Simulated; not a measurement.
The numbers below are computed, except where a source is named.
Task: Neutral plutonium: order these configurations by energy. Code: a radial shooting solver on a logarithmic mesh with Libxc functionals. Model: scalar-relativistic Kohn-Sham, LDA (Slater exchange, Perdew-Wang correlation), spin-polarised, spherical densities, finite nucleus; Fermi nuclear charge, rms radius of each element as measured or else 0.836 A^(1/3) + 0.57 fm. Open shells are filled with parallel spins first. [Rn] 5f5 6d1 7s2; [Rn] 5f5 7s2 7p1; [Rn] 5f6 6d1 7s1; [Rn] 5f6 7s1 7p1; [Rn] 5f6 7s2; [Rn] 5f7 7s1.

Result: From the lowest, in eV above it: [Rn] 5f6 7s2 0.000; [Rn] 5f6 6d1 7s1 1.668; [Rn] 5f7 7s1 1.735; [Rn] 5f6 7s1 7p1 2.386; [Rn] 5f5 6d1 7s2 2.415; [Rn] 5f5 7s2 7p1 4.250.

Run times: 6 timed runs behind this took 0.27 to 2.8 s of wall time each (median 0.3 s), on one thread (processor not recorded).
